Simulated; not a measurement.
Polarisability of neutral protactinium, [Rn] 5f2 6d1 7s2, at imaginary frequency. Calculated with a radial shooting solver on a logarithmic mesh with Libxc functionals: scalar-relativistic Kohn-Sham, LDA (Slater exchange, Perdew-Wang correlation), spin-polarised, spherical densities, finite nucleus; open shells are filled with parallel spins first (spin-orbit coupling, left out, can overturn this in heavy ions); Fermi nuclear charge, rms radius 5.6995 fm. Response by self-consistent Sternheimer equations with the Hartree and adiabatic LDA kernel, the relativistic mass of each level held fixed and spin-orbit coupling left out.

w (hartree)  alpha1(iw) (bohr^3)
0.00266                    153.6
0.0143                     151.4
0.0360                     141.3
0.0697                     119.1
0.118                      88.58
0.186                      59.29
0.280                      37.66
0.413                      23.73
0.605                      15.03
0.892                      9.390
1.35                       5.565
2.12                       3.007
3.59                       1.414
6.94                      0.5148
17.5                      0.1147

Static values: alpha1 = 153.7 bohr^3 (22.77 angstrom^3; uncoupled 380.7). C6 = 2625, triple-dipole C9 = 279700 atomic units. One-pole (London) frequency 4 C6 / (3 alpha1^2) = 0.148 hartree, against 0.102 for minus the highest occupied eigenvalue. Recommended static value: 154 bohr^3 (Schwerdtfeger and Nagle, 2023 table).

Time and hardware: the run behind this needed 4.2 s on one thread (processor not recorded).
